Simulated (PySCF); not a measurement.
**AtI3: fields on a plane**

Computed with PySCF, PBE0, basis At def2-SVP with ECP60, I def2-SVP with ECP28 (scalar-relativistic core potentials, no spin–orbit coupling, density fitting).

The singlet minimum has At–I 2.914 Å (×3); I–At–I 120.0° (×3).

The plane holds At1 at (0.00, 0.00), I2 at (2.91, 0.00), I3 at (-1.46, 2.52), I4 at (-1.46, -2.52) Å. Columns run from x = -3.45 to 5.25 Å, rows from y = 4.95 (top) to -4.65 Å, in steps of 0.3 Å. Other isomers or separated fragments may lie lower. Core electrons replaced by a potential are absent, the electrostatic potential uses the reduced nuclear charge, and values within about 0.7 Å of such atoms have no physical meaning.

Question: Give the electrostatic potential (V) (cut at 20 V). Lower edges of the bins (V): '0' -0.11, '1' 0.01, '2' 0.20, '3' 0.50, '4' 0.97, '5' 1.72, '6' 2.91, '7' 4.79, '8' 7.78, '9' 12.51; top 20.0.

Answer: 
```
222222222110000000000000000000
222333332210000000000000000000
223344444321000000000000000000
234456665432000000000000000000
234567887653100000000000000000
345789999864210000000000000000
346899999986321111100000000000
246899999996432221110000000000
246999999997543322110000000001
246899999997544332211000000111
135799999987655443322211111111
024689999987766554444443322211
013567888888887655556666543222
012356778899998766678998754332
112345678999999877899999875432
112345689999999988999999986543
122345689999999988999999987543
122345689999999988999999987543
112345689999999988999999986543
112345678999999877899999875432
012356778899998766678998754332
013567888888887655556666543222
024689999987766554444443322211
135799999987655443322211111111
246899999997544332211000000111
246999999997543322110000000001
246899999996432221110000000000
346899999986321111100000000000
345789999864210000000000000000
234567887653100000000000000000
234456665432000000000000000000
223344444321000000000000000000
222333332210000000000000000000
```

Question: Give the electron localisation function (set to 0 where the density is under 0.005 e/Å³). Lower edges of the bins: '0' 0.000, '1' 0.084, '2' 0.167, '3' 0.251, '4' 0.334, '5' 0.418, '6' 0.502, '7' 0.585, '8' 0.669, '9' 0.752; top 0.84.

Answer: 
```
000000010000000000000000000000
000001222221000000000000000000
000123445554200000000000000000
011245678876420000000000000000
123567789998642000000000000000
235776457999752000000000000000
357863443699863000000000000000
479835997389852000000000000000
589838109369851000000000000000
689936988268631000023443200000
689962553377421000246776531000
579996434664321112478998753100
367898876544432113789999874200
235677654444444325898889985310
012333334434444436863235886310
000011234369963446625973576310
000001244491194446439076377410
000001244491194446439076377410
000011234369963446625973576310
012333334434444436863235886310
235677654444444325898889985310
367898876544432113789999874200
579996434664321112478998753100
689962553377421000246776531000
689936988268631000023443200000
589838109369851000000000000000
479835997389852000000000000000
357863443699863000000000000000
235776457999752000000000000000
123567789998642000000000000000
011245678876420000000000000000
000123445554200000000000000000
000001222221000000000000000000
```

With an element this heavy the missing spin–orbit coupling can shift these numbers.

Run time: the PySCF run behind this (4 atoms in its input) took 3.5 s (wall time) on 2 threads of Arm Neoverse V1. The host was shared with other jobs.
